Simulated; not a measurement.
One change: `CCC[O][AlH2]` becomes `CCCNC`.

PBE0-D4/def2-TZVP geometries, multiplicity 1. Each molecule was computed in one conformer, which needn't be the lowest.

```json
{"property": "HOMO–LUMO gap (ωB97M-V/def2-TZVPP) / eV", "`CCC[O][AlH2]`": "10.96"}
{"property": "zero-point energy (PBE0-D4/def2-TZVP) / kJ/mol", "`CCC[O][AlH2]`": "294.9"}
{"property": "LUMO energy (ωB97M-V/def2-TZVPP) / eV", "`CCC[O][AlH2]`": "0.62"}
{"property": "HOMO energy (PBE0/def2-TZVPP) / eV", "`CCC[O][AlH2]`": "-8.01"}
{"property": "HOMO–LUMO gap (PBE0/def2-TZVPP) / eV", "`CCC[O][AlH2]`": "7.05"}
{"property": "LUMO energy (PBE/def2-TZVPP) / eV", "`CCC[O][AlH2]`": "-1.72"}
```

**Question.** What does the change do to each property? (An estimate is asked.)

**Answer.** The calculation gave: 
| property | `CCCNC` | shift |
| --- | --- | --- |
| HOMO–LUMO gap (ωB97M-V/def2-TZVPP) / eV | 11.31 | 0.35 |
| zero-point energy (PBE0-D4/def2-TZVP) / kJ/mol | 393.2 | 98.3 |
| LUMO energy (ωB97M-V/def2-TZVPP) / eV | 2.57 | 1.95 |
| HOMO energy (PBE0/def2-TZVPP) / eV | -6.36 | 1.65 |
| HOMO–LUMO gap (PBE0/def2-TZVPP) / eV | 7.51 | 0.46 |
| LUMO energy (PBE/def2-TZVPP) / eV | 0.34 | 2.06 |

With PBE0 the HOMO rises by 1.65 eV and the LUMO rises by 2.11 eV, so the gap widens by about 0.46 eV. PBE moves the HOMO by 1.61 eV and ωB97M-V by 1.60 eV. The zero-point energy changes by 98.3 kJ/mol with +6 modes.

Positive LUMOs are unbound, so they and the gaps depend on the basis.

Wall-clock times of runs on species here (14 to 16 atoms): PBE0-D4/def2-TZVPP single point (2 runs), 3.2 to 3.7 s each; B97M-V/def2-TZVPP single point (2 runs), 6 to 12 s each; PBE0-D4/def2-TZVP relaxation (2 runs), 18 to 53 s each; PBE0-D4/def2-TZVP vibrational analysis (2 runs), 2.6 to 4.1 min each. They ran on 4 threads of Arm Neoverse V1 or Intel Xeon Platinum 8581C. The hosts were shared with other jobs. The program was a development build.
